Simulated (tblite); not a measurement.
All values are computed: GFN2-xTB (tblite) harmonic vibrations without scaling, gas phase. Errors from tens to a few hundred cm⁻¹ against measured bands are possible. Modes of hydrogen on phosphorus can be 10 to 20 % off. One conformer each. Thermal functions are those of the rigid rotor and harmonic oscillator, without mixing of conformers.

Problem. Order these by their zero-point energy, highest first (kJ/mol).
A. `CCP1CCPCC1`
B. `C=CC[P@](=C)(P)CC`
C. `C#CC[P@@H+](CC)COC`
D. `P1(CCPCC1)(C)=C`
E. `CC[PH+]1CCC(=O)CC1`

Solution. E (507.7), C (492.5), A (484.9), D (472.3), B (462.6).

| SMILES | atoms | mass (u) | symmetry number | modes under 300 cm⁻¹ | ZPE (kJ/mol) | S translation (J/(mol K)) | S rotation | S vibration | S | Cp |
| --- | --- | --- | --- | --- | --- | --- | --- | --- | --- | --- |
| CC[PH+]1CCC(=O)CC1 | 23 | 145.08 | 1 | 8 | 507.7 | 162.6 | 118.9 | 85.9 | 367.5 | 125.1 |
| C#CC[P@@H+](CC)COC | 23 | 145.08 | 1 | 13 | 492.5 | 162.6 | 121.9 | 128.5 | 413.0 | 151.4 |
| CCP1CCPCC1 | 22 | 148.06 | 1 | 8 | 484.9 | 162.9 | 118.6 | 70.8 | 352.3 | 120.9 |
| C=P1(C)CCPCC1 | 22 | 148.06 | 1 | 9 | 472.3 | 162.9 | 117.6 | 68.9 | 349.5 | 128.2 |
| C=CC[P@](=C)(P)CC | 22 | 148.06 | 1 | 11 | 462.6 | 162.9 | 118.8 | 106.1 | 387.8 | 147.1 |

Entropies and Cp are for 200 K and 1 bar.

Time and hardware: of two of the runs behind this (GFN2-xTB harmonic vibrations; inputs of 22 to 23 atoms), the shorter needed 0.85 s of wall time and the longer 1.1 s, on one thread of Arm Neoverse V1 or Arm Neoverse V2. The hosts were shared with other jobs.
